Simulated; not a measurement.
Program: an electronic-structure code.

Input:

```yaml
crystal:
  periodic: [false, false, false]
  atoms:
    - { symbol: F, position_ang: [-0.175635, -0.587107, 1.738803] }
    - { symbol: Sn, position_ang: [0.1937, -0.057579, -0.033531] }
    - { symbol: F, position_ang: [-0.871678, 1.571295, -0.256018] }
    - { symbol: F, position_ang: [-0.670798, -1.365022, -1.15792] }
    - { symbol: H, position_ang: [1.850936, 0.119573, -0.24072] }
basis:
  gaussian: { orbitals: def2-SVP }
hamiltonian:
  xc: b3lyp
md:
  timestep: -0.5
  n_steps: 25
  ensemble: nvt_langevin
  temperature: 300.0
  initial_velocities: maxwell_boltzmann
  seed: 268408
  friction: 0.005
scf:
  lower_state_search: "off"
```

Run as:

```bash
$ dft run input.yaml --threads 1 --pin off --max-ram 2048MiB --backend cpu --events-out ev --progress --plain --runs-dir out
```

Q: What happens when this is run?

A: The program refused the input.

```
Error: invalid value for `md.timestep`: must be finite and > 0; got -0.5 fs
```

Time and hardware: the B3LYP/def2-SVP dynamics run behind this (5 atoms in its input) lasted 0.02 s of wall time on one thread of Arm Neoverse V2. The host was shared, so the time is rough. The program was a development build.
